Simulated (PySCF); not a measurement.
C3H3BN2.
Numbering: `[CH3:1][B:2]([C:3]#[N:4])[C:5]#[N:6]` (hydrogens: H7, H8, H9 on C1)

Level of theory: EOM-IP-CCSD/aug-cc-pVDZ in PySCF, restricted Hartree–Fock reference, frozen core, non-relativistic, gas phase, PBE0-D3(BJ)/def2-SVP geometry.

Hartree–Fock orbital energies give these Koopmans values (eV): HOMO 13.44, HOMO-1 13.46, HOMO-2 13.48, HOMO-3 13.98, HOMO-4 15.45, HOMO-5 15.78, HOMO-6 16.25, HOMO-7 16.44.

Q: What vertical ionisation energies does EOM-IP-CCSD give?

A: 
| leading hole (HF orbital) | Koopmans (eV) | EOM-IP-CCSD (eV) | change (eV) | one-hole share |
| --- | --- | --- | --- | --- |
| HOMO-1 | 13.46 | 12.88 | -0.58 | 0.95 |
| HOMO-2 | 13.48 | 13.12 | -0.36 | 0.94 |
| HOMO | 13.44 | 13.45 | +0.01 | 0.95 |
| HOMO-4 | 15.45 | 13.55 | -1.90 | 0.94 |
| HOMO-5 | 15.78 | 13.87 | -1.91 | 0.92 |
| HOMO-3 | 13.98 | 13.91 | -0.07 | 0.95 |
| HOMO-7 | 16.44 | 14.96 | -1.48 | 0.94 |
| HOMO-6 | 16.25 | 15.46 | -0.79 | 0.95 |

Q: Does the order of the lines follow the orbital energies?

A: No: the HOMO-1 hole (12.88 eV) falls below the HOMO hole (13.45 eV); the HOMO-2 hole (13.12 eV) falls below the HOMO hole (13.45 eV); the HOMO-4 hole (13.55 eV) falls below the HOMO-3 hole (13.91 eV); the HOMO-5 hole (13.87 eV) falls below the HOMO-3 hole (13.91 eV), among 5 such swaps. The corrections run from -1.91 to +0.01 eV, with a mean of -0.89 eV over the 8 lines; EOM-IP-CCSD lies above the Koopmans value for HOMO.

Q: At what kinetic energies would He II light (40.81 eV) eject these electrons?

A: 27.93 eV (HOMO-1), 27.69 eV (HOMO-2), 27.36 eV (HOMO), 27.26 eV (HOMO-4), 26.94 eV (HOMO-5), 26.90 eV (HOMO-3), 25.85 eV (HOMO-7), 25.35 eV (HOMO-6).

Lines less than 0.15 eV apart could change places at a higher level. One root was sought for each valence orbital with −ε under 21 eV, eight at most, so deeper holes and satellites are missing; no vibrational structure.

Timing: the PySCF run behind this (9 atoms in its input) took 5.5 min of wall time on one thread of AMD EPYC 7R43, with a peak memory of 2.9 GiB. The host was shared, so the time is rough.
